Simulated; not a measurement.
```yaml
crystal:
  periodic: [false, false, false]
  atoms:
    - {symbol: B, position_ang: [-1.358153, -0.216447, 1.441897]}
    - {symbol: Si, position_ang: [-0.398669, -0.471132, -0.310539]}
    - {symbol: C, position_ang: [1.223012, -1.363867, 0.028896]}
    - {symbol: C, position_ang: [-0.032707, 1.211805, -1.107711]}
    - {symbol: O, position_ang: [0.638102, 2.072055, -0.189754]}
    - {symbol: H, position_ang: [-1.428951, 0.841889, 2.004766]}
    - {symbol: H, position_ang: [-1.869858, -1.139592, 2.006326]}
    - {symbol: H, position_ang: [-1.240045, -1.289726, -1.238789]}
    - {symbol: H, position_ang: [1.065808, -2.301238, 0.565881]}
    - {symbol: H, position_ang: [1.727994, -1.590100, -0.913461]}
    - {symbol: H, position_ang: [1.884686, -0.729477, 0.622696]}
    - {symbol: H, position_ang: [0.643952, 1.087694, -1.958157]}
    - {symbol: H, position_ang: [-0.943300, 1.681576, -1.505439]}
    - {symbol: H, position_ang: [0.075231, 2.177460, 0.582289]}
basis:
  gaussian: {orbitals: def2-TZVPP, nuclear_model: gaussian}
magnetization: {spin_polarized: true, initial_magnetization: 1}
hamiltonian: {xc: {name: B97M-V}, pseudopotentials: {relativity: scalar}}
accuracy: high
output: {forces: true}
```

```sh
$ dft run in.yaml --threads 4 --pin off --events-out ev --progress --plain --max-ram 10444MiB
```

Shortened log:

```
Error: a molecule whose nuclei and cores have a total charge of 48 cannot have a net charge of 0 together with 1 unpaired electrons
```

(1) What is wrong with this run?

Results:

(1) The number of unpaired electrons doesn't fit the electron count. The input was rejected before any iteration.
